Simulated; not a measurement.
C₃H₁₀BN (`BN(C)CC`). Charge 0, multiplicity 1.

Z-matrix (Å, degrees):
```
C
N 1 1.447
H 1 1.096 2 110.8
H 1 1.096 2 110.8 3 119.3
H 1 1.088 2 109.9 3 -120.3
C 2 1.455 1 111.5 3 -59.6
B 2 1.386 1 122.0 3 120.4
C 6 1.510 2 115.7 1 -179.6
H 6 1.099 2 108.0 1 -56.6
H 6 1.099 2 108.0 1 57.3
H 7 1.194 2 120.9 1 -180.0
H 7 1.198 2 118.0 1 0.1
H 8 1.092 6 109.0 2 179.8
H 8 1.091 6 111.7 2 60.3
H 8 1.091 6 111.7 2 -60.6
```

Task: List the harmonic frequencies (cm⁻¹, unscaled) at PBE0-D4/def2-TZVP. (Best estimate.)

Result: Computed: 97, 206, 286, 309, 356, 430, 485, 538, 809, 811, 927, 987, 1016, 1088, 1129, 1132, 1177, 1228, 1247, 1318, 1381, 1412, 1445, 1480, 1480, 1482, 1488, 1500, 1558, 2578, 2664, 3004, 3020, 3027, 3061, 3068, 3135, 3143, 3161.

Task: Is this a minimum?

Result: Yes, all 39 modes are real.

Task: Give the ideal-gas thermochemistry at 298.15 K and 1 bar (rigid rotor, harmonic oscillator; point group Cs, symmetry number 1).

Result: Zero-point energy 350.9 kJ/mol; H(298) − E = 370.4 kJ/mol; entropy 323.3 J/(mol·K), of which translation 162.0, rotation 107.5, vibration 53.8; G(298) − E = 274.0 kJ/mol. Modes under 100 cm⁻¹ are hindered rotations or soft bends, so the harmonic entropy is rough.

Wall times of runs on this molecule (15 atoms): PBE0-D4/def2-TZVP relaxation, 60 s; PBE0-D4/def2-TZVP vibrational analysis, 17 min. They ran on 4 threads of Intel Xeon at 2.5 GHz. The hosts were shared, and the program was a development build.
